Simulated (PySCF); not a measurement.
Hf(C5H4Et)Cl3, C7H9Cl3Hf (singlet state).
Cartesian coordinates in Å at the PBE0-D3(BJ)/def2-SVP level; atoms count from 1:
```xyz
20
C7H9Cl3Hf angstrom
Hf    -0.2977   -0.9995   -1.8670
C      0.0507    0.2046    0.2883
C      0.6353    1.5852    0.2909
C      0.8057    2.1394    1.7026
C      0.7717   -1.0166    0.3788
C     -0.1515   -2.0906    0.3586
C     -1.4551   -1.5418    0.2659
C     -1.3302   -0.1325    0.2252
H      1.6096    1.5659   -0.2236
H     -0.0127    2.2509   -0.3010
H      1.4810    1.5076    2.2993
H     -0.1595    2.1877    2.2287
H      1.2290    3.1547    1.6745
H      1.8563   -1.1052    0.4310
H      0.0954   -3.1518    0.3876
H     -2.3848   -2.1069    0.2097
H     -2.1491    0.5807    0.1351
Cl     1.9228   -0.9989   -2.6681
Cl    -1.3217    0.8655   -2.8861
Cl    -1.3330   -2.8842   -2.8310
```

Method used: PySCF, TDDFT B3LYP/def2-SVPD, vertical, gas phase, core orbitals frozen in the response, def2 core potentials past Kr. Spin–orbit coupling is left out.

Transition dipole moments from the ground state, in atomic units and in the frame of the coordinates above (overall signs are arbitrary), for the states with f of 0.002 or more among the lowest 8:

```csv
state,E (hartree),μx,μy,μz
S2,0.1705,-0.097,-0.253,-0.408
S3,0.1768,-0.357,-0.030,-0.002
S4,0.1773,0.015,-0.363,0.060
S5,0.1834,0.235,0.517,0.039
S6,0.1892,0.366,-0.170,0.021
S7,0.2131,-0.195,-0.414,-0.044
S8,0.2136,-0.378,0.198,-0.039
```

Q: What oscillator strength does each state have?

A: f = (2/3) ΔE |μ|² with ΔE in hartree (27.2114 eV).

```tsv
state	|μ|² (au)	|μ| (D)	f
S2	0.239	1.24	0.027
S3	0.128	0.91	0.015
S4	0.136	0.94	0.016
S5	0.324	1.45	0.040
S6	0.163	1.03	0.021
S7	0.211	1.17	0.030
S8	0.183	1.09	0.026
```

Q: Which bond between heavy atoms lies closest to the direction of the S5 transition dipole?

A: C2–C3, at 4° from it; next C5–C6 at 17°.

Q: What angle do the transition dipoles of S7 and S8 make?

A: |cos θ| = |μa·μb| / (|μa| |μb|) = 0.03, so θ ≈ 88° (taken between 0 and 90°, since the signs are arbitrary).

Q: How is the summed strength of these states shared among x, y and z?

A: (2/3) Σ ΔE μα² gives 0.065 for x, 0.089 for y and 0.020 for z, 0.175 in all.

Q: What peak molar absorption coefficient would the strongest computed level give as a lone Gaussian band 0.3 eV wide at half height?

A: ε(max) = 2.175×10⁸ f / FWHM, with the width in cm⁻¹. S5: 2.175×10⁸ × 0.0396 / 2420 ≈ 3600 L mol⁻¹ cm⁻¹.

The run took 4.1 min (with the writing of density and orbital grids) on one thread, AMD EPYC (x86_64), no GPU (shared host), and the process peaked at 1.7 GiB of memory.
